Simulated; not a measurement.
One geometry of trans-V(NCMe)2Br4 (C₄H₆Br₄N₂V), several levels of theory.

```yaml
crystal:
  periodic: [false, false, false]
  atoms:
    - {symbol: Br, position_ang: [2.435268, 0.007947, -0.004007]}
    - {symbol: Br, position_ang: [-2.421751, 0.000711, 0.004031]}
    - {symbol: Br, position_ang: [0.009716, 2.432740, 0.005412]}
    - {symbol: Br, position_ang: [0.003740, -2.424262, -0.005433]}
    - {symbol: C, position_ang: [0.001362, -0.004532, 3.214039]}
    - {symbol: C, position_ang: [-0.007941, -0.010180, 4.662360]}
    - {symbol: C, position_ang: [0.001791, 0.006367, -3.214012]}
    - {symbol: C, position_ang: [-0.001430, 0.004298, -4.662370]}
    - {symbol: N, position_ang: [0.007169, -0.000162, 2.048619]}
    - {symbol: N, position_ang: [0.004295, 0.007235, -2.048573]}
    - {symbol: V, position_ang: [0.007238, 0.004517, 0.000020]}
    - {symbol: H, position_ang: [0.719298, -0.753131, 5.046700]}
    - {symbol: H, position_ang: [-1.018928, -0.272106, 5.033944]}
    - {symbol: H, position_ang: [0.265400, 0.992486, 5.047885]}
    - {symbol: H, position_ang: [-0.668782, 0.802599, -5.044402]}
    - {symbol: H, position_ang: [-0.360479, -0.974347, -5.039315]}
    - {symbol: H, position_ang: [1.024026, 0.179810, -5.044897]}
basis:
  gaussian: {orbitals: def2-TZVP, initial_orbitals: start.molden}
magnetization: {spin_polarized: true, initial_magnetization: 1}
correlation: {method: mp2}
scf: {omitted_lower_state_checks: [starts]}
output: {orbitals: {seedname: orbitals}}
```

The file start.molden holds the orbitals of an earlier run on this structure, at another level or in another basis.

```sh
$ dft run in.yaml --threads 2 --pin off --events-out ev --progress --plain --max-ram 32768MiB --backend cuda --devices 0, --max-vram 18GiB
```

It prints (some lines left out):

```
Functional definition: HF
3155 factors; integrals over basis functions are off by at most 1.3e-3 eV
mean field evaluation 1: about -312836.1001 eV, gradient 4.1e1 eV
mean field evaluation 2: about -312839.2186 eV, gradient 4.2e0 eV
mean field evaluation 4: about -312839.5929 eV, gradient 3.2e-1 eV
mean field evaluation 8: about -312839.6228 eV, gradient 2.3e0 eV
mean field evaluation 16: about -312839.6530 eV, gradient 4.8e-6 eV
mean field -312839.65300638 eV, -11496.6451976517 hartree, gradient 8.8e-6 eV, S^2 0.977257; 0 other end points of the search recorded, 0 dependent functions left out
47 core orbitals not correlated: weight in the atoms' cores, before any rotation towards them, 1.000 or more for the frozen orbitals, at most 0.000 for the correlated occupied ones
reference -312839.65300638 eV, -11496.6451976517 hartree; 57, 56 occupied and 355, 356 virtual orbitals, 3155 factors
second order -69.85955617 eV of doubles, -0.00000000 eV of singles
Total energy: -312909.51256256 eV, -11499.2124889885 hartree
Checks for a lower state left out: starts
```

Run time 37 s (2 threads of AMD EPYC 7R13 on a shared host and a share (18 GiB) of an NVIDIA H100 80GB HBM3), peak host memory 0.96 GiB.

The first input with `gaussian: {orbitals: def2-TZVP, fitting: {mean_field: def2-universal-jkfit}, initial_orbitals: start.molden}`, `hamiltonian: {xc: r2scan, dispersion: d4}` and without the key `correlation` (abridged; 18 s):

```
Functional definition: r2SCAN
mean field -313100.86978237 eV, -11506.2447371101 hartree, gradient 7.5e-6 eV, S^2 0.792371
Total energy: -313101.06404708 eV, -11506.2518762066 hartree
Checks for a lower state left out: starts
```

First input, but with `gaussian: {orbitals: def2-TZVP, fitting: {mean_field: def2-universal-jkfit}, initial_orbitals: start.molden}`, `hamiltonian: {xc: pbe, dispersion: d4}`, `output: {forces: true, orbitals: {seedname: orbitals}}` and without the key `correlation` (abridged; 27 s):

```
Functional definition: PBE
mean field evaluation 16: about -313050.2247 eV, gradient 2.6e-6 eV
mean field -313050.22467604 eV, -11504.3835637811 hartree, gradient 2.6e-6 eV, S^2 0.771492
Total energy: -313050.95341425 eV, -11504.4103444162 hartree
Atom 0 force     0.096400     0.007474     0.000133 eV/Å
Atom 1 force    -0.094339    -0.007495    -0.000086 eV/Å
Atom 2 force     0.007593     0.096074     0.000830 eV/Å
Atom 3 force    -0.007332    -0.094710    -0.000788 eV/Å
Atom 4 force     0.004971     0.003851    -0.828647 eV/Å
Atom 5 force    -0.000651    -0.001966     0.165558 eV/Å
Atom 6 force     0.002169     0.001029     0.828583 eV/Å
Atom 7 force    -0.001288     0.000740    -0.165642 eV/Å
Atom 8 force    -0.006726    -0.004827     1.085723 eV/Å
Atom 9 force    -0.003135    -0.001450    -1.085777 eV/Å
Atom 10 force    -0.002199    -0.001465    -0.000011 eV/Å
Atom 11 force    -0.187615     0.192442    -0.120374 eV/Å
Atom 12 force     0.260012     0.067669    -0.117199 eV/Å
Atom 13 force    -0.069833    -0.257166    -0.121423 eV/Å
Atom 14 force     0.172772    -0.206386     0.119694 eV/Å
Atom 15 force     0.092447     0.251270     0.118852 eV/Å
Atom 16 force    -0.263245    -0.045085     0.120573 eV/Å
Dipole moment:    -0.005787    -0.003767    -0.000008 e Å
Checks for a lower state left out: starts
```

First input, but with `gaussian: {orbitals: def2-TZVP, fitting: {mean_field: def2-universal-jkfit}, initial_orbitals: start.molden}`, `hamiltonian: {xc: {name: r2SCAN0}, dispersion: d4}` and without the key `correlation` (abridged; 19 s):

```
Functional definition: r2SCAN0
mean field -313097.89944466 eV, -11506.1355792128 hartree, gradient 3.4e-6 eV, S^2 0.790800
Total energy: -313098.13629748 eV, -11506.1442833934 hartree
Checks for a lower state left out: starts
```

First input, but with `gaussian: {orbitals: def2-SVP, initial_orbitals: start.molden}`, `hamiltonian: {xc: pbe0, dispersion: d4}` and without the key `correlation` (abridged; 23 s):

```
Functional definition: PBE0
mean field -313014.34375539 eV, -11503.0649642681 hartree, gradient 6.6e-6 eV, S^2 0.788212
Total energy: -313014.98714395 eV, -11503.0886083617 hartree
Checks for a lower state left out: starts
```

As the first input, with `gaussian: {orbitals: def2-TZVP, fitting: {mean_field: def2-universal-jkfit}, initial_orbitals: start.molden}`, `hamiltonian: {xc: pbe0, dispersion: d4}` and without the key `correlation` (abridged; 22 s):

```
Functional definition: PBE0
mean field -313059.60819534 eV, -11504.7284017549 hartree, gradient 2.8e-6 eV, S^2 0.778604
Total energy: -313060.25157145 eV, -11504.7520453907 hartree
Checks for a lower state left out: starts
```

First input, but with `hamiltonian: {xc: pbe}`, `correlation: {method: rpa}` and without the key `output` (abridged; 33 s):

```
Functional definition: PBE
mean field -313050.21988904 eV, -11504.3833878619 hartree, gradient 2.2e-6 eV, S^2 0.771493
47 core orbitals not correlated: weight in the atoms' cores, before any rotation towards them, 1.000 or more for the frozen orbitals, at most 0.000 for the correlated occupied ones
Total energy: -312940.97998145 eV, -11500.3688953035 hartree
Checks for a lower state left out: starts
```

Geometry: PBE-D4/def2-SVP.

Correlated methods freeze 47 core orbitals; core or outer-core shells of Br, V are correlated, in sets that lack core-valence functions. Single mean-field runs in def2-TZVP are fitted with def2-universal-jkfit. At MP2/def2-TZVP the charge 0 doublet is spin-contaminated (final ⟨S²⟩ up to 0.98, 0.75 for a pure state). Another isomer (doublet) lies 0.10 eV lower at PBE0-D4/def2-TZVP; other spin states weren't run for this one.
